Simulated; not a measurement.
Input:

```yaml
crystal:
  periodic: [false, false, false]
  atoms:
    - { symbol: Ge, position_ang: [-0.200341, -4.0e-06, -0.056218] }
    - { symbol: Cl, position_ang: [0.041433, 2.6e-05, 2.515457] }
    - { symbol: H, position_ang: [1.33866, -1.6e-05, -0.069092] }
    - { symbol: F, position_ang: [-0.663325, 1.44704, -0.902627] }
    - { symbol: F, position_ang: [-0.663331, -1.447028, -0.902661] }
    - { symbol: F, position_ang: [-1.918362, -2.0e-05, 0.837235] }
    - { symbol: H, position_ang: [-1.339834, 2.0e-06, 1.894706] }
basis:
  gaussian: { orbitals: def2-SVP }
hamiltonian:
  xc: pbe
  dispersion: d4
md:
  timestep: 0.5
  n_steps: 200
  ensemble: nve
  temperature: 300.0
  initial_velocities: maxwell_boltzmann
  seed: 9481
```

Launched with:

```bash
$ dft run input.yaml --threads 2 --pin off --max-ram 3072MiB --backend cpu --events-out ev --progress --plain --runs-dir out
```

Hardware: 2 threads of Arm Neoverse V1, on a shared host.

Question: Roughly how long does this run take, and how much memory?

Answer: 5.3 min, with a peak of 0.14 GiB, for 201 ionic steps.
